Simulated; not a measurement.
A structure relaxed at PBE-D4/def2-SVP, charge 0, singlet:

```xyz
10

Cu    0.0943    0.4666   -0.1751
N     1.5794    1.7084   -0.5603
H     1.2482    2.5944   -0.9714
H     2.2586    1.3101   -1.2265
H     2.1103    1.9575    0.2882
C    -1.3222   -0.7015    0.1838
C    -1.2293   -1.9563    0.6827
H    -2.3596   -0.3582   -0.0252
H    -0.2617   -2.4279    0.9354
H    -2.1180   -2.5931    0.8685
```

(1) Give its formula, name or SMILES and point group.

(2) Summarise the bond lengths by kind (pairs closer than 1.2 times the sum of covalent radii, bridged metal pairs left out).

Results:

(1) Cu(NH3)(vinyl) (C₂H₆CuN). Point group Cs (tolerance 0.1 Å).

(2) 1 × Cu–N 1.97 Å; 1 × C–C 1.35 Å; 1 × C–Cu 1.87 Å; 3 × H–N 1.03 Å; 3 × C–H 1.11 Å. The metal has 2 neighbours: N 1.97 Å, C 1.87 Å.

Cost: the PBE-D4/def2-SVP relaxation behind this (10 atoms in its input) needed 10 s of wall time on 4 threads of Arm Neoverse V1. The host was shared with other jobs. The program was a development build.
